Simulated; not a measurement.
`CC(C)(C)[O][Ge][Cl]` + H–F → `CC(C)(C)[O][Ge][F]` + HCl at 500 K and 1 bar (ligand exchange at a Ge–Cl bond).

Calculated with an electronic-structure code (gas phase, PBE0-D4/def2-TZVP geometries, no zero-point term in ΔE). CCSD(T)/CBS adds triple-zeta CCSD(T) − MP2 to the extrapolated MP2 energy (def2 sets, frozen cores). This one scheme is used for every species. For Ge outer-core shells are correlated without core-valence functions, which leaves a few kJ/mol of doubt a bond. Scalar relativity is left out up to krypton. One conformer a species, not always the lowest.

| species | CCSD(T)/CBS energy (Eh) | H − E (kJ/mol) | S (J/(mol·K)) |
| --- | --- | --- | --- |
| `CC(C)(C)[O][Ge][Cl]` | -2768.77263 | 396.9 | 497.5 |
| H–F | -100.39570 | 39.4 | 188.7 |
| `CC(C)(C)[O][Ge][F]` | -2408.78467 | 397.7 | 484.4 |
| HCl | -460.38127 | 32.5 | 201.9 |

H − E and S are ideal-gas, rigid-rotor, harmonic terms from PBE0-D4/def2-TZVP, for one conformer and one mirror image of each species. 1 Eh = 2625.50 kJ/mol, R = 8.31446 J/(mol·K).

Q: By hand: ΔE, ΔH, ΔS and ΔG.

A: ΔE = (-2408.78467) + (-460.38127) − (-2768.77263) − (-100.39570) = 0.00239 Eh = 6.3 kJ/mol. Δ(H − E) = 397.7 + 32.5 − 396.9 − 39.4 = -6.1, so ΔH = 0.2 kJ/mol. ΔS = 484.4 + 201.9 − 497.5 − 188.7 = 0.1 J/(mol·K). ΔG = 0.2 − 500 × (0.1)/1000 = 0.2 kJ/mol.

Q: By hand: the equilibrium constant, and the temperature at which ΔG would vanish if ΔH and ΔS stayed fixed.

A: log₁₀ K = −ΔG/(RT ln 10) = 0.0. ΔG = 0 at ΔH/ΔS = 2000 K, though so small a ΔH makes that figure unsure.

The number of gas molecules stays the same, so ΔS is small and ΔH decides. The sign of ΔG lies within the doubt. A doubt of 5 kJ/mol in ΔE shifts log₁₀ K by 0.5 here. Other conformers and mirror images would add mixing entropy, several J/(mol·K) or more a flexible species. These are equilibria of isolated gas molecules and say nothing of rates. Largest T1 diagnostic: 0.014 (customary marks: 0.02 for closed shells, 0.045 for open ones).

Wall-clock times of runs on species here (2 to 16 atoms): PBE0-D4/def2-TZVP relaxation (4 runs), 0.65 to 36 s each on 2 to 4 threads, plus one NVIDIA H100 GPU for 2 of the runs; PBE0-D4/def2-TZVP vibrational analysis (4 runs), 1.2 s to 2.3 min each on 2 to 4 threads, plus one NVIDIA H100 GPU for 2 of the runs. The processor was AMD EPYC 7R13 (where recorded). Some hosts and some GPUs were shared, so the times are rough. The program was a development build.
